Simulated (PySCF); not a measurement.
# NMR data sheet: C7H5FN2

```yaml
Formula: C7H5FN2
SMILES: Cc1ncc(C#N)cc1F
Point_group_of_the_computed_structure: Cs
Degrees_of_unsaturation: 6
Carbon_signals: 7
Proton_signals: 3
```

Structure with atom numbers: `[CH3:1][c:2]1[n:3][cH:4][c:5]([C:6]#[N:7])[cH:8][c:9]1[F:10]`. Each H is labelled by its parent atom.

[PySCF: PBE0/pcSseg-1 with gauge-including orbitals; structure optimised with GFN2-xTB; no solvent model; one averaged value for each set of equivalent atoms; non-relativistic; a single conformation]

Scale: $^{1}$H, $^{13}$C against TMS; CFCl3 for $^{19}$F; $^{15}$N against NH3 (reference shieldings calculated alike).

| carbon | δC, type | δH (multiplicity) | HMBC from (2–3 bonds) | span of the C tensor (ppm) |
| --- | --- | --- | --- | --- |
| C1 | 23.2, CH3 | 2.90 (s) | – | 36 |
| C2 | 157.9, C | – | H(C4), H(C8), H(C1) | 193 |
| C4 | 155.0, CH | 8.86 (s) | H(C8) | 217 |
| C5 | 113.1, C | – | H(C4), H(C8) | 193 |
| C6 | 121.7, C | – | H(C4), H(C8) | 346 |
| C8 | 132.7, CH | 7.75 (m) | H(C4) | 199 |
| C9 | 166.9, C | – | H(C8), H(C1) | 153 |

Other nuclei:
```tsv
atoms	nucleus	environment	δ (ppm)	σ (ppm)
F10	$^{19}$F	aryl fluorine	-128.5	299.5
N3	$^{15}$N	pyridine-type ring nitrogen	365.6	-97.9
N7	$^{15}$N	nitrile nitrogen	324.6	-56.9
```

- Carbon types of the structure: 4 × C, 2 × CH, 1 × CH3, which accounts for all hydrogens.
- δC 166.9: aromatic carbon bearing fluorine; an ipso carbon deshielded by its heteroatom.
- δC 155.0: aromatic CH next to a ring nitrogen; the adjacent pyridine-type nitrogen withdraws density from it.
- δC 132.7: aromatic CH; the aromatic region.
- δC 121.7: nitrile carbon; C≡N carbons fall here, among the sp2 signals but without a proton.
- δH 8.86: hydrogen on an aromatic CH next to a ring nitrogen; ring current plus the neighbouring ring nitrogen.

Splittings by $^{19}$F in the carbon and heteronuclear signals aren't shown, as no couplings were computed. Shifts are as computed. Against solution values, carbons near 30 ppm lie about +3 ppm off and those near 130 ppm about +5 ppm (rms about the fit 2.1 ppm; single classes can miss by 10 ppm). Of 1328 compounds with measured shifts, 309 miss one by over three times the rms of a fit or turn the order of signals round; such compounds aren't used in these exercises. Signals without a measured value on file couldn't be tested in this way; 1H shifts scatter by 0.2 ppm about their fit, and single ones miss by 0.5 ppm. Unscaled 19F shifts against computed CFCl3 carry errors that often reach 10 to 50 ppm. Experimental scales use liquid or dissolved standards, which lie at an offset from isolated NH3 (liquid NH3: subtract about 20 ppm). Unscaled 15N shifts of sp2 nitrogen often come out too high even then, by a few to some tens of ppm. Multiplicities follow the n + 1 count of equivalent neighbours, as no J values were calculated; m marks all less simple cases, F and P coupling included.

Time and hardware: the PBE0/pcSseg-1 NMR shielding run behind this (15 atoms in its input) took 21 s on one thread of AMD EPYC 9R45, with a peak memory of 0.84 GiB. The host was shared with other jobs.
